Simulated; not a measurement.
Cost and result for the atomization energy of `NC[CH2][SbH2]` (12 atoms, 11 bonds).

Z-matrix (Å, degrees):
```
C
C 1 1.514
N 1 1.457 2 110.3
H 1 1.101 2 109.1 3 -125.8
H 1 1.094 2 109.3 3 118.2
Sb 2 2.165 1 115.0 3 -176.3
H 2 1.095 1 111.0 3 63.4
H 2 1.093 1 110.3 3 -55.1
H 3 1.013 1 110.7 2 175.0
H 3 1.013 1 110.4 2 -66.8
H 6 1.712 2 93.9 1 -45.8
H 6 1.712 2 93.7 1 45.5
```

The species carries charge 0 and has multiplicity 1. Correlated methods include outer-core shells of Sb, which these sets cover unevenly. Sb takes the def2 core potential. Geometry: relaxed with PBE0-D4/def2-TZVP. It is one conformer, not always the lowest. Program: an electronic-structure code. All runs use 4 threads of an Arm Neoverse V1 on a shared host. Times are those of one run each, without the atoms' runs, and a repeat can differ threefold. Electronic energies, without spin–orbit coupling; frozen cores. CCSD(T)/CBS adds CCSD(T) − MP2 in def2-TZVPP to the MP2 limit, and its time is that of the two runs behind it. T1 = 0.012. With those shells the extrapolation isn't a true limit. B3LYP takes the VWN-RPA correlation (the form of Gaussian; ORCA's B3LYP/G). HSE06 is the plane-wave form, built on full-range PBE exchange.

CCSD(T)/CBS is a level of theory with its own doubt, some kJ/mol a heavy atom from the limit and from the frozen cores, so smaller differences don't rank the functionals.

| level | functions | wall time |
| --- | --- | --- |
| BLYP-D4/def2-TZVPP | 255 | 2.6 s |
| PBE-D4/def2-TZVPP (with forces) | 255 | 3.2 s |
| PBE0-D4/def2-TZVPP | 255 | 3.7 s |
| CAM-B3LYP-D4/def2-TZVPP | 255 | 4.4 s |
| HSE06-D4/def2-TZVPP | 255 | 4.7 s |
| B3LYP-D4/def2-TZVPP (with forces) | 255 | 6.5 s |
| r2SCANh-D4/def2-TZVPP | 255 | 7 s |
| PBE-QIDH/def2-TZVPP | 255 | 8 s |
| CCSD(T)/def2-SVP | 108 | 10 s |
| B97M-V/def2-TZVPP | 255 | 12 s |
| MP2/def2-QZVPP | 493 | 29 s |
| CCSD(T)/def2-TZVPP | 255 | 5.1 min |
| CCSD(T)/CBS(def2) | – | 5.6 min |

(1) What atomization energy does each give, and how far from CCSD(T)/CBS? (An estimate is asked.)

## Answers

(1) The program gave:
```
                            level  atomization (kJ/mol)  difference from CCSD(T)/CBS  per bond
               BLYP-D4/def2-TZVPP                4016.8                         11.3       1.0
  PBE-D4/def2-TZVPP (with forces)                4072.4                         66.9       6.1
               PBE0-D4/def2-TZVPP                4001.1                         -4.4      -0.4
          CAM-B3LYP-D4/def2-TZVPP                4028.0                         22.5       2.0
              HSE06-D4/def2-TZVPP                4001.9                         -3.6      -0.3
B3LYP-D4/def2-TZVPP (with forces)                4021.3                         15.8       1.4
            r2SCANh-D4/def2-TZVPP                3959.1                        -46.4      -4.2
              PBE-QIDH/def2-TZVPP                3948.3                        -57.2      -5.2
                 CCSD(T)/def2-SVP                3741.2                       -264.3     -24.0
                B97M-V/def2-TZVPP                4017.0                         11.5       1.0
                   MP2/def2-QZVPP                3954.5                        -51.0      -4.6
               CCSD(T)/def2-TZVPP                3893.4                       -112.1     -10.2
                CCSD(T)/CBS(def2)                4005.5                          0.0       0.0
```

At CCSD(T), def2-SVP lies −264.4 kJ/mol from the extrapolated value and def2-TZVPP −112.2 kJ/mol: correlation converges slowly with the basis, and small sets miss more of it in the bonded molecule than in its fragments. In def2-TZVPP, CCSD(T) changes the Hartree–Fock value by +1102.6 kJ/mol (the triples alone add +57.7 kJ/mol) and MP2 changes it by +1097.0 kJ/mol; breaking electron pairs costs correlation energy, which Hartree–Fock lacks. Leaving LDA and LC-ωPBE aside and taking each functional with its dispersion term where it has one, the values, not all of them listed here, spread over 169.1 kJ/mol, from BHLYP-D4 to PBE-D4. LDA lies +542.8 kJ/mol from PBE without D4, its usual overbinding.
